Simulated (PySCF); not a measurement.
Isomers of C4H5N3, one GFN2-xTB conformer each. Single-point energies are computed at PBE0/pcSseg-1 (PySCF, gas phase, no added dispersion term), electronic only.

```tsv
SMILES	GFN2-xTB relative energy (kcal/mol)
C=Cc1ncn[nH]1	0.0
Nc1ccnnc1	4.7
C=Cn1nccn1	8.2
```

Conformers: `[CH2:1]=[CH:2][c:3]1[n:4][cH:5][n:6][nH:7]1` with C1–C2–C3–N4 0°; `[CH2:1]=[CH:2][n:3]1[n:4][cH:5][cH:6][n:7]1` with C1–C2–N3–N4 180°.

Problem. What does PBE0/pcSseg-1 give for the same structures?

Solution. 
```tsv
SMILES	PBE0/pcSseg-1 E (Eh)	PBE0/pcSseg-1 (kcal/mol)	GFN2-xTB (kcal/mol)	point group
C=Cc1ncn[nH]1	-319.25264	0.0	0.0	Cs
Nc1ccnnc1	-319.24347	5.8	4.7	near Cs
C=Cn1nccn1	-319.22493	17.4	8.2	Cs
```

Both levels put the same isomer lowest; measured from each level's own lowest isomer, the values differ by up to 9.2 kcal/mol (C=Cn1nccn1: 8.2 against 17.4). As drawn, the lowest has an N–H bond, which the highest lacks.

Problem. Which frontier levels, dipoles and rotational constants go with these structures?

Solution. 
```json
{"SMILES": "C=Cc1ncn[nH]1", "HOMO (eV, PBE0/pcSseg-1)": "-7.09", "LUMO (eV)": "-1.22", "dipole (D)": "2.87", "A, B, C (MHz)": "8508, 2139, 1709"}
{"SMILES": "Nc1ccnnc1", "HOMO (eV, PBE0/pcSseg-1)": "-6.35", "LUMO (eV)": "-0.86", "dipole (D)": "6.05", "A, B, C (MHz)": "6158, 2713, 1884"}
{"SMILES": "C=Cn1nccn1", "HOMO (eV, PBE0/pcSseg-1)": "-7.12", "LUMO (eV)": "-1.13", "dipole (D)": "0.31", "A, B, C (MHz)": "8479, 2308, 1814"}
```

Cost: 3 timed runs behind this (PBE0/pcSseg-1 NMR shielding; inputs of 12 atoms) took 18 to 49 s of wall time each, on one thread of Arm Neoverse V1 or Intel Xeon 6975P-C (where recorded). Some hosts were shared with other jobs.
